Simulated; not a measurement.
Values are calculated unless marked as measured or tabulated.
Species: the thorium ion Th38+. Configuration: [Kr] 4d10 4f6. Code: a radial shooting solver on a logarithmic mesh with Libxc functionals. Model: Dirac Kohn-Sham, exchange-only PBE, spin-unpolarised, spherical densities, finite nucleus; open shells fill j = l - 1/2 first; Fermi nuclear charge, rms radius 5.7848 fm.

Unscreened Slater integrals over Kohn-Sham orbitals (cm^-1). Large and small components are both included. Empty in this configuration: 4f7/2.

F0(4f5/2,4f5/2): 617080
F2(4f5/2,4f5/2): 327210
F4(4f5/2,4f5/2): 213640
F0(4f5/2,4d5/2): 585830
F2(4f5/2,4d5/2): 290590
F4(4f5/2,4d5/2): 188200
G1(4f5/2,4d5/2): 296930
G3(4f5/2,4d5/2): 204230
G5(4f5/2,4d5/2): 149850
F0(4f5/2,4d3/2): 593960
F2(4f5/2,4d3/2): 296230
G1(4f5/2,4d3/2): 310940
G3(4f5/2,4d3/2): 212340
F0(4f5/2,4p3/2): 584860
F2(4f5/2,4p3/2): 292510
G2(4f5/2,4p3/2): 228720
G4(4f5/2,4p3/2): 168020
F0(4f5/2,4f7/2): 613500
F2(4f5/2,4f7/2): 325820
F4(4f5/2,4f7/2): 212850
G2(4f5/2,4f7/2): 322580
G4(4f5/2,4f7/2): 210830
G6(4f5/2,4f7/2): 154360
F0(4d5/2,4d5/2): 568440
F2(4d5/2,4d5/2): 289690
F4(4d5/2,4d5/2): 196720
F0(4d5/2,4d3/2): 575470
F2(4d5/2,4d3/2): 292440
G2(4d5/2,4d3/2): 290290
G4(4d5/2,4d3/2): 197210
F0(4d5/2,4p3/2): 567260
F2(4d5/2,4p3/2): 290320
G1(4d5/2,4p3/2): 359870
G3(4d5/2,4p3/2): 230400
F0(4d5/2,4f7/2): 582860
F2(4d5/2,4f7/2): 290650
F4(4d5/2,4f7/2): 188740
G1(4d5/2,4f7/2): 300030
G3(4d5/2,4f7/2): 206280
G5(4d5/2,4f7/2): 151340
F0(4d3/2,4d3/2): 582880
F2(4d3/2,4d3/2): 295860
F0(4d3/2,4p3/2): 574130
F2(4d3/2,4p3/2): 292540
G1(4d3/2,4p3/2): 357380
G3(4d3/2,4p3/2): 229620
F0(4d3/2,4f7/2): 590850
F2(4d3/2,4f7/2): 296110
G3(4d3/2,4f7/2): 212080
G5(4d3/2,4f7/2): 155110
F0(4p3/2,4p3/2): 567620
F2(4p3/2,4p3/2): 295020
F0(4p3/2,4f7/2): 581970
F2(4p3/2,4f7/2): 292670
G2(4p3/2,4f7/2): 230940
G4(4p3/2,4f7/2): 169510
F0(4f7/2,4f7/2): 610010
F2(4f7/2,4f7/2): 324530
F4(4f7/2,4f7/2): 212150
F6(4f7/2,4f7/2): 155340

Cost: the calculation behind this took 0.1 s on one thread (processor not recorded).
